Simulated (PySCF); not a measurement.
An unknown shows these calculated signals:

1H NMR (400 MHz, computed): δ 6.81 (tdd, J = 61.1, 1.8, 1.7 Hz, 1H), 6.64 (m, 1H), 6.34 (m, 1H), 2.19 (dt, J = 19.1, 3.3 Hz, 3H).

13C{1H} NMR (computed): δ 173.3 (C, dt, J = 341.5, 6.7 Hz), 131.5 (CH, q, J = 7.3 Hz), 128.3 (CH, q, J = 36.6 Hz), 128.1 (C, q, J = 332.9 Hz), 118.4 (C, td, J = 25.8, 10.8 Hz), 112.8 (CH, td, J = 294.9, 22.9 Hz), 16.0 (CH3, d, J = 26.5 Hz).

PySCF 2.14 calculation with J couplings at B3LYP/pcJ-1 (spin–dipole term only in couplings to heteroatoms), σ from GIAO-PBE0/pcSseg-1 and PBE0-D3(BJ)/def2-SVP geometry; one averaged value for each set of equivalent atoms, one computed conformer, isolated molecule, relativity neglected.

Chemical shifts δ = σref − σ; TMS for 1H (σ = 31.27 ppm), 13C (σ = 184.41 ppm), all at this level.

**Question.** Which of these does the molecule contain: a C≡C triple bond, a benzene ring, a non-aromatic C=C double bond, a methoxy group, a CF3 group?

**Answer.** 
- A C≡C triple bond: no.
- A benzene ring: no.
- A non-aromatic C=C double bond: yes.
- A methoxy group: no.
- A CF3 group: yes (δC 128.1).

The data belong to `InChI=1S/C7H6F6/c1-4(8)5(6(9)10)2-3-7(11,12)13/h2-3,6H,1H3/b3-2+,5-4-`; they needn't prove each group on their own.

Carbon signals by region: 1 in the far downfield region (above 160 ppm), 5 in the sp2 and nitrile region (100–160 ppm), 1 below 50 ppm. Above 160 ppm: 173.3, fully substituted alkene carbon.

C–F couplings over four or more bonds (about 3 Hz to the para carbon of a fluoroarene) are left out. Common functionals overestimate the size of one-bond C–F couplings by tens of Hz; these are unscaled. Multiplet labels drop couplings under 1 Hz and merge nearly equal ones. Unscaled 3J(H,H) at this level run about 10 % above measured values. Shifts are as computed. Against solution values, carbons near 30 ppm lie about +2 ppm off and those near 130 ppm about +5 ppm. Of 1313 compounds with measured shifts, 239 miss one by over three times the rms of a fit or turn the order of signals round; such compounds aren't used in these exercises.

Wall times with 19 atoms in the input: PBE0/pcSseg-1 NMR shielding, 30 s; B3LYP/pcJ-1 indirect spin-spin coupling, 2.3 min. They ran on 2 threads of AMD EPYC 7B13. This isn't a like-for-like benchmark. The hosts were shared with other jobs.
